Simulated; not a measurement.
Spin polarisation of the 6d5 shell in Bh. Start: [Rn] 5f14 6d(up 2.5, down 2.5) 7s2; electrons of 6d are moved from spin down to spin up, other shells keep equal spins. Method: scalar-relativistic Kohn-Sham, PBEsol, spin-polarised, spherical densities, point nucleus; computed with a radial shooting solver on a logarithmic mesh with Libxc functionals.

moment (Bohr magnetons)  E - E(0) (eV)  e(6d up) (eV)  e(6d down) (eV)  7s down minus up (eV)  5f down minus up (eV)  6p down minus up (eV)
0                                0.000         -4.428           -4.428                 0.000                  0.000                  0.000
1                               -0.127         -4.666           -4.157                  0.425                  0.099                  0.391
2                               -0.510         -4.874           -3.851                  0.855                  0.198                  0.782
3                               -1.151         -5.049           -3.507                  1.295                  0.296                  1.174
4                               -2.053         -5.190           -3.120                  1.748                  0.394                  1.568
5                               -3.221         -5.291           -2.687                  2.215                  0.491                  1.961

At moment 5 the spin-polarisation energy is -3.221 eV and the 6d exchange splitting 2.605 eV, that is 0.521 eV per Bohr magneton; E = -I m^2/4 would give I = 0.515 eV.

Cost: 6 timed runs behind this needed 0.54 to 0.55 s of wall time each (median 0.54 s), on one thread (processor not recorded).
